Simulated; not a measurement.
Reactions of C₂H₁₃GaSi₃, SMILES `[SiH3]CC[SiH2][SiH2][GaH2]`.

Gas-phase electronic energies from the program, PBE0-D4/def2-TZVP geometries. CCSD(T)/CBS is the MP2 limit (def2-TZVPP, def2-QZVPP) plus CCSD(T) − MP2 in def2-TZVPP, frozen cores. This one scheme is used for every species. DFT in def2-TZVPP. For Ga outer-core shells are correlated without core-valence functions, which leaves a few kJ/mol of doubt a bond. Scalar relativity is left out up to krypton. Each species was taken in one conformer, which may not be the lowest. Close contacts that the SMILES don't draw, and that count in the energies: H···Ga 2.03 Å in `[SiH3]CC[SiH2][SiH2][GaH2]`.

| reaction | r2SCAN-D4 (eV) | HF/CBS(def2) (eV) |
| --- | --- | --- |
| `[SiH3]CC[SiH2][SiH2][GaH2]` + `N=C=N` → `[SiH3]CC[SiH3]` + `N=C=N[SiH2][GaH2]` | -0.28 | -1.08 |
| `[SiH3]CC[SiH2][SiH2][GaH2]` + `C#CO` → `C#C[SiH2][GaH2]` + `O[SiH2]CC[SiH3]` | -1.80 | -2.54 |
| `[SiH3]CC[SiH2][SiH2][GaH2]` + `NO` → `N[SiH2][GaH2]` + `O[SiH2]CC[SiH3]` | -3.26 | -4.08 |
| `[SiH3]CC[SiH2][SiH2][GaH2]` + H₂S → `S[SiH2][GaH2]` + `[SiH3]CC[SiH3]` | -0.19 | -0.77 |
| `[SiH3]CC[SiH2][SiH2][GaH2]` + H₂ → `[SiH3]CC[SiH3]` + `[SiH3][GaH2]` | 0.23 | -0.67 |
| `[SiH3]CC[SiH2][SiH2][GaH2]` + `[CH3][AlH][OH]` → `[CH3][AlH][O][SiH2][GaH2]` + `[SiH3]CC[SiH3]` | -0.57 | -1.46 |
| `[SiH3]CC[SiH2][SiH2][GaH2]` + H–F → `FCC[SiH3]` + `[SiH3][SiH2][GaH2]` | 0.87 | 0.19 |
| `[SiH3]CC[SiH2][SiH2][GaH2]` + H₂ → `[SiH3][SiH2][GaH2]` + `CC[SiH3]` | -0.04 | -0.81 |
| `[SiH3]CC[SiH2][SiH2][GaH2]` + `SS` → `[SiH3][SiH2][GaH2]` + `[SiH3]CCSS` | 0.44 | 0.11 |
| `[SiH3]CC[SiH2][SiH2][GaH2]` + H–F → `F[SiH2][GaH2]` + `[SiH3]CC[SiH3]` | -0.82 | -1.71 |

**Question.** Give the CCSD(T)/CBS values in the same order. (An estimate is asked.)

**Answer.** The calculation gave: -0.37, -2.01, -3.41, -0.23, 0.15, -0.65, 0.99, -0.06, 0.44, -0.83 eV.

Largest T1 diagnostic: 0.017, for `N=C=N`.

Wall-clock times of runs on species here (2 to 19 atoms): PBE0-D4/def2-TZVPP single point (22 runs), 0.05 to 6.5 s each on 2 to 4 threads, plus one NVIDIA H100 GPU for 3 of the runs; PBE0-D4/def2-TZVP vibrational analysis (19 runs), 0.15 s to 3.6 min each on 2 to 4 threads, plus one NVIDIA H100 GPU for 3 of the runs. They ran on various AMD EPYC, Arm Neoverse and Intel Xeon processors (where recorded). Some hosts and some GPUs were shared with other jobs. The program was a development build.
